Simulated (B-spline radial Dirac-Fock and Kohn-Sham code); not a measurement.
Magnetic form factor of the 3d shell of Es⁷²⁺

System: einsteinium as Es⁷²⁺ in the configuration 1s2 2s2 2p6 3s2 3p6 3d9.

Calculated with a B-spline atomic structure program, using Dirac-Fock densities. ⟨j_K⟩ is the integral of the 3d radial density with the spherical Bessel function j_K(4πsr), s = sin θ/λ.

```
s (Å⁻¹)    ⟨j0⟩    ⟨j2⟩    ⟨j4⟩
      0  1.0000  0.0000  0.0000
   0.05  0.9997  0.0001  0.0000
    0.1  0.9987  0.0005  0.0000
   0.15  0.9972  0.0011  0.0000
    0.2  0.9950  0.0020  0.0000
   0.25  0.9922  0.0031  0.0000
    0.3  0.9888  0.0045  0.0000
   0.35  0.9847  0.0061  0.0000
    0.4  0.9801  0.0079  0.0000
   0.45  0.9749  0.0100  0.0000
    0.5  0.9691  0.0123  0.0001
    0.6  0.9558  0.0175  0.0001
    0.7  0.9404  0.0235  0.0002
    0.8  0.9228  0.0303  0.0004
    0.9  0.9033  0.0378  0.0006
      1  0.8821  0.0459  0.0009
    1.1  0.8591  0.0545  0.0013
    1.2  0.8347  0.0635  0.0019
    1.4  0.7820  0.0826  0.0033
    1.6  0.7253  0.1024  0.0053
```

Radial moments of the shell: ⟨r²⟩ = 0.01704, ⟨r⁴⟩ = 0.0004898, ⟨r⁶⟩ = 2.132e-05 in powers of bohr.
